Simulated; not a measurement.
Reactions of `C[CH2][Al]([Cl])[Cl]`.

Calculated with an electronic-structure code (gas phase, PBE0-D4/def2-TZVP geometries, no zero-point term in ΔE). CBS: MP2 limit from def2 TZ/QZ plus the TZ coupled-cluster correction, frozen cores. This one scheme is used for every species. Elements past krypton have def2 core potentials. For Cd, I outer-core shells are correlated without core-valence functions, which leaves a few kJ/mol of doubt a bond. One conformer a species, not always the lowest. Close contacts that the SMILES don't draw, and that count in the energies: Cl···Al 2.53 Å in `[AlH2][CH2]C(Cl)Cl`.

**Question.** Order these by ΔE at CCSD(T)/CBS, lowest first. (Estimate.)
A. `C[CH2][Al]([Cl])[Cl]` + `C#N` → `N#[C][Al]([Cl])[Cl]` + ethane
B. `C[CH2][Al]([Cl])[Cl]` → `[AlH2][CH2]C(Cl)Cl`
C. `C[CH2][Al]([Cl])[Cl]` + `[OH][Cd][Cl]` → `C[CH2][Al]([OH])[Cl]` + `[Cl][Cd][Cl]`
D. `C[CH2][Al]([Cl])[Cl]` + CH₃OH → `C[O][Al]([Cl])[Cl]` + ethane
E. `C[CH2][Al]([Cl])[Cl]` + `CNCO` → `CN(C)CO` + `[CH3][Al]([Cl])[Cl]`
F. `C[CH2][Al]([Cl])[Cl]` + CH₃NH₂ → `C[NH][Al]([Cl])[Cl]` + ethane
G. `C[CH2][Al]([Cl])[Cl]` + SiH₄ → `C[CH2][Al]([SiH3])[Cl]` + HCl
H. `C[CH2][Al]([Cl])[Cl]` + `ClC(Cl)I` → `[Cl][Al]([Cl])[I]` + `CCC(Cl)Cl`

**Answer.** H (-196.6 kJ/mol), D (-135.9 kJ/mol), F (-99.9 kJ/mol), C (-90.2 kJ/mol), A (-62.3 kJ/mol), E (+0.2 kJ/mol), G (+161.7 kJ/mol), B (+439.6 kJ/mol).

Largest T1 diagnostic: 0.015, for `[OH][Cd][Cl]`.

Wall times of runs on species here (2 to 14 atoms): PBE0-D4/def2-TZVP relaxation (21 runs), 0.65 to 63 s each; PBE0-D4/def2-TZVP vibrational analysis (19 runs), 1.5 s to 3.4 min each. They ran on 2 to 4 threads of various Arm Neoverse and Intel Xeon processors (where recorded). Some hosts were shared, and the program was a development build.
